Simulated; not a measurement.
The numbers below are computed, except where a source is named.
Species: Cn. Configuration: [Rn] 5f14 6d10 7s2 (a chosen configuration; the ground configuration is not known).

Code: a radial shooting solver on a logarithmic mesh with Libxc functionals. Model: Dirac Kohn-Sham, SOGGA, spin-unpolarised, spherical densities, finite nucleus; Fermi nuclear charge, rms radius 6.07 fm (estimated from 0.836 A^(1/3) + 0.57 fm).

Energy parts (Ry):
total: -94688.7619
kinetic: 135094.8395
electron-nucleus: -262210.9825
Hartree: 33810.4887
exchange-correlation: -1383.1077

Orbitals (lengths in bohr, moments of r in powers of bohr; <r^-3> diverges for s and p1/2; r(max) is where P^2 peaks):
orbital  occ.  eigenvalue (Ry)    r(max)   <1/r>       <r>  <r^-3>
1s1/2       2        -14058.53  0.005283   185.8  0.009829       -
2s1/2       2        -2855.487   0.03465   49.79   0.04029       -
2p1/2       2        -2785.149   0.02256   50.56   0.03122       -
2p3/2       4        -1988.800   0.03458   28.75   0.04461   74090
3s1/2       2        -764.2570   0.09981   17.43    0.1068       -
3p1/2       2        -729.0269   0.09066   17.52   0.09863       -
3p3/2       4        -536.6215    0.1139   11.71    0.1225   20140
3d3/2       4        -480.4935   0.08610   11.62    0.1044    3650
3d5/2       6        -447.5964   0.09179   10.75    0.1109    2428
4s1/2       2        -217.6549    0.2212   7.408    0.2293       -
4p1/2       2        -200.2682    0.2152   7.347    0.2246       -
4p3/2       4        -145.4965    0.2578   5.374    0.2682    5902
4d3/2       4        -118.2302    0.2438   5.207    0.2595    1047
4d5/2       6        -109.3802    0.2547   4.899    0.2711   670.7
4f5/2       6        -73.58567    0.2082   4.686    0.2504   182.5
4f7/2       8        -70.98371    0.2128   4.571    0.2558   165.2
5s1/2       2        -56.02970    0.4406   3.420    0.4539       -
5p1/2       2        -48.23325    0.4443   3.323    0.4609       -
5p3/2       4        -32.55941    0.5245   2.557    0.5467    1681
5d3/2       4        -21.15179    0.5421   2.354    0.5783   269.1
5d5/2       6        -18.93329    0.5648   2.226    0.6041   168.6
5f5/2       6         -5.50965    0.6083   1.851    0.7032   33.74
5f7/2       8         -5.04530    0.6208   1.802    0.7203   29.96
6s1/2       2         -9.87713    0.8750   1.514    0.9308       -
6p1/2       2         -7.07632    0.9183   1.402    0.9938       -
6p3/2       4         -3.85175     1.114   1.068     1.232   320.0
6d3/2       4         -0.74235     1.347  0.7852     1.665   30.16
6d5/2       6         -0.50849     1.436  0.7159     1.825   16.89
7s1/2       2         -0.68135     2.076  0.5239     2.456       -

The highest occupied level is 6d5/2 at -6.918 eV. Summed over all electrons, <r^2> = 78.45 bohr^2, which gives a Langevin (diamagnetic) susceptibility term of -62.1 x 10^-6 cm^3/mol.

Cost: the run behind this needed 0.29 s (wall time) on one thread (processor not recorded).
